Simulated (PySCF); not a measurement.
Here is a job for PySCF.
```python
from pyscf import gto, scf, dft

mol = gto.Mole()
mol.atom = '''
    S    -0.00426082    0.01335767    1.14805323
    C     0.01929047    1.29020021   -0.06753540
    C    -0.01728820   -1.19482996   -0.08588622
    C     0.01570540    0.73094110   -1.26843948
    C    -0.00465609   -0.66848623   -1.33994694
    H     0.03310944    2.31060780    0.24930890
    H    -0.03364272   -2.22856990    0.19962805
    H    -0.00960313   -1.24271139   -2.24694036
'''
mol.basis = 'sto-3g'
mol.spin = 1
mol.verbose = 3
mol.build()

mf = dft.UKS(mol)
mf.xc = 'lda,vwn'
mf.kernel()
```

Task: Estimate the <S^2> that SVWN5/STO-3G run with PySCF returns for this input.

Result: 0.756

Task: Give the number of basis functions at the level SVWN5/STO-3G.

Result: 32

Task: What is the computed Mulliken (on the basis functions themselves) charges in atom order (SVWN5/STO-3G)?

Result: S1 0.29, C2 -0.24, C3 -0.22, C4 -0.02, C5 -0.15, H6 0.11, H7 0.11, H8 0.11

These values belong to the state on which the SCF converged, which isn't shown to be the lowest.
